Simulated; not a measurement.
Reaction (cleavage of the Zn–B bond): `C#C[BH][ZnH]` + `CNC` → `C[N](C)[ZnH]` + `BC#C`

Gas-phase electronic energies from the program, PBE0-D4/def2-TZVP geometries. CBS: MP2 limit from def2 TZ/QZ plus the TZ coupled-cluster correction, frozen cores. Functionals use def2-TZVPP. Scalar relativity is left out up to krypton.

```csv
level,ΔE (kJ/mol),difference from CCSD(T)/CBS
r2SCAN0-D4,-22.5,5.7
B2PLYP,-28.5,-0.3
PBE,-15.6,12.6
PBE0,-14.8,13.4
BHLYP,-22.2,6.0
LC-ωPBE,-22.5,5.7
HF/def2-SVP,-22.2,6.0
CCSD(T)/def2-TZVPP,-28.4,-0.2
MP2/def2-QZVPP,-37.8,-9.6
MP2/CBS(def2),-37.0,-8.8
CCSD(T)/CBS,-28.2,0
```

Largest T1 diagnostic among the species: 0.016.

At CCSD(T), def2-SVP lies +4.2 kJ/mol from the extrapolated value and def2-TZVPP −0.2 kJ/mol. In def2-TZVPP, CCSD(T) changes the Hartree–Fock value by −6.7 kJ/mol (the triples alone add −1.1 kJ/mol) and MP2 changes it by −15.5 kJ/mol. Leaving LDA and LC-ωPBE aside and taking each functional with its dispersion term where it has one, the values, not all of them listed here, spread over 11.7 kJ/mol, from B2PLYP to HSE06-D4. LDA lies −8.2 kJ/mol from PBE without D4.

CCSD(T)/CBS has its own doubt, a few kJ/mol, so smaller differences from it don't rank the levels.

Wall-clock times of runs on species here (6 to 10 atoms): CCSD(T)/def2-SVP single point (2 runs), 0.85 to 1.4 s each; MP2/def2-QZVPP single point (2 runs), 12 s to 19 min each. They ran on 2 threads (processor not recorded). The program was a development build.
